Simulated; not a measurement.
Results of a calculation; reference values are marked as such.
The oxygen ion O4+, configuration [He] 2s2.

Level of theory: scalar-relativistic Kohn-Sham, r2SCAN, spin-polarised, spherical densities, finite nucleus; meta-GGA in the generalised Kohn-Sham scheme; Fermi nuclear charge, rms radius 2.6991 fm (a radial shooting solver on a logarithmic mesh with Libxc functionals).

Energy parts (hartree):
part                      energy
total                  -68.39082
kinetic                 68.40680
electron-nucleus      -147.62161
Hartree                 16.85905
exchange-correlation    -6.03506

Orbitals (lengths in bohr, moments of r in powers of bohr; r(90%) holds 90 % of the orbital's charge):
orbital  occ.  eigenvalue (hartree)  r(90%)  <1/r>
1s          2             -23.00033   0.354  7.670
2s          2              -3.79293    1.43  1.556

The highest occupied level is 2s at -103.21 eV. The electron density at the nucleus is 331.2 e/bohr^3 (large components only). Summed over all electrons, <r^2> = 2.146 bohr^2, which gives a Langevin (diamagnetic) susceptibility term of -1.7 x 10^-6 cm^3/mol. The density falls to 0.001 e/bohr^3 at r = 2.13 bohr.

Cost: the run behind this took 0.1 s (wall time) on one thread (processor not recorded).
